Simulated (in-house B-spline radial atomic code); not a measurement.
Lr³⁺. Computed with a B-spline radial atomic code. Model: all-electron spherical atom, spin shells full or empty, radial basis limit, no spin-orbit coupling, Breit or QED, empty-state partial waves extrapolated as (l+1/2)^-4, RPA, G0W0 and static COHSEX of the highest shell as one setting changes (uncorrelated shells keep exact exchange).

Without the two-electron picture change, core correlation of heavy ions comes too large.

Given: element Lr; charge 3; filled core Rn; hamiltonian one-electron scalar X2C; mean-field start PBE; highest l of empty states 9; nuclear rms radius 5.9465 fm; highest mean-field shell 5f.

Shell: 5f 7 7 (electrons up and down).

```json
{"lowest nl shells left uncorrelated": "0", "RPA correlation energy (hartree)": "-9.8508", "G0W0 level (eV)": "-45.78", "G0W0 minus most complete (meV)": "0", "COHSEX level (eV)": "-51.401", "linearised minus solved G0W0 (meV)": "-82.2"}
{"lowest nl shells left uncorrelated": "1", "RPA correlation energy (hartree)": "-9.492", "G0W0 level (eV)": "-45.78", "G0W0 minus most complete (meV)": "0", "COHSEX level (eV)": "-51.401", "linearised minus solved G0W0 (meV)": "-82.2"}
{"lowest nl shells left uncorrelated": "2", "RPA correlation energy (hartree)": "-9.251", "G0W0 level (eV)": "-45.78", "G0W0 minus most complete (meV)": "0.1", "COHSEX level (eV)": "-51.401", "linearised minus solved G0W0 (meV)": "-82.2"}
{"lowest nl shells left uncorrelated": "3", "RPA correlation energy (hartree)": "-8.5695", "G0W0 level (eV)": "-45.779", "G0W0 minus most complete (meV)": "0.6", "COHSEX level (eV)": "-51.4", "linearised minus solved G0W0 (meV)": "-82.2"}
{"lowest nl shells left uncorrelated": "4", "RPA correlation energy (hartree)": "?", "G0W0 level (eV)": "?", "G0W0 minus most complete (meV)": "?", "COHSEX level (eV)": "?", "linearised minus solved G0W0 (meV)": "?"}
{"lowest nl shells left uncorrelated": "5", "RPA correlation energy (hartree)": "-7.7027", "G0W0 level (eV)": "-45.773", "G0W0 minus most complete (meV)": "6.9", "COHSEX level (eV)": "-51.396", "linearised minus solved G0W0 (meV)": "-82.1"}
{"lowest nl shells left uncorrelated": "6", "RPA correlation energy (hartree)": "-6.5886", "G0W0 level (eV)": "-45.773", "G0W0 minus most complete (meV)": "7.3", "COHSEX level (eV)": "-51.441", "linearised minus solved G0W0 (meV)": "-82.1"}
{"lowest nl shells left uncorrelated": "7", "RPA correlation energy (hartree)": "-6.3967", "G0W0 level (eV)": "-45.769", "G0W0 minus most complete (meV)": "11.2", "COHSEX level (eV)": "-51.43", "linearised minus solved G0W0 (meV)": "-82"}
{"lowest nl shells left uncorrelated": "8", "RPA correlation energy (hartree)": "?", "G0W0 level (eV)": "?", "G0W0 minus most complete (meV)": "?", "COHSEX level (eV)": "?", "linearised minus solved G0W0 (meV)": "?"}
{"lowest nl shells left uncorrelated": "9", "RPA correlation energy (hartree)": "-4.7807", "G0W0 level (eV)": "-45.728", "G0W0 minus most complete (meV)": "51.7", "COHSEX level (eV)": "-51.333", "linearised minus solved G0W0 (meV)": "-81.1"}
{"lowest nl shells left uncorrelated": "10", "RPA correlation energy (hartree)": "-3.2965", "G0W0 level (eV)": "-45.697", "G0W0 minus most complete (meV)": "83.3", "COHSEX level (eV)": "-51.189", "linearised minus solved G0W0 (meV)": "-80.4"}
{"lowest nl shells left uncorrelated": "11", "RPA correlation energy (hartree)": "-3.1439", "G0W0 level (eV)": "-45.683", "G0W0 minus most complete (meV)": "96.9", "COHSEX level (eV)": "-51.167", "linearised minus solved G0W0 (meV)": "-80.1"}
{"lowest nl shells left uncorrelated": "12", "RPA correlation energy (hartree)": "-2.6498", "G0W0 level (eV)": "-45.669", "G0W0 minus most complete (meV)": "111.3", "COHSEX level (eV)": "-51.131", "linearised minus solved G0W0 (meV)": "-79.9"}
{"lowest nl shells left uncorrelated": "13", "RPA correlation energy (hartree)": "-1.7459", "G0W0 level (eV)": "-46.079", "G0W0 minus most complete (meV)": "-298.9", "COHSEX level (eV)": "-51.748", "linearised minus solved G0W0 (meV)": "-91.8"}
{"lowest nl shells left uncorrelated": "14", "RPA correlation energy (hartree)": "-1.5608", "G0W0 level (eV)": "-46.094", "G0W0 minus most complete (meV)": "-314.4", "COHSEX level (eV)": "-51.641", "linearised minus solved G0W0 (meV)": "-95.2"}
{"lowest nl shells left uncorrelated": "15", "RPA correlation energy (hartree)": "-0.91934", "G0W0 level (eV)": "-46.363", "G0W0 minus most complete (meV)": "-582.6", "COHSEX level (eV)": "-51.218", "linearised minus solved G0W0 (meV)": "-105.5"}
```

(1) What follows for lowest nl shells left uncorrelated = 4?

(2) What follows for lowest nl shells left uncorrelated = 8?

Answers

(1) RPA correlation energy -8.36 hartree; G0W0 level -45.778 eV; G0W0 minus most complete 1.8 meV; COHSEX level -51.398 eV; linearised minus solved G0W0 -82.2 meV.

(2) RPA correlation energy -5.8118 hartree; G0W0 level -45.755 eV; G0W0 minus most complete 24.7 meV; COHSEX level -51.395 eV; linearised minus solved G0W0 -81.7 meV.

Run times: 16 timed runs behind this took 2 to 11 s of wall time each (median 6.5 s), on one thread of Arm Neoverse N1. The hosts were shared, so the times are rough.
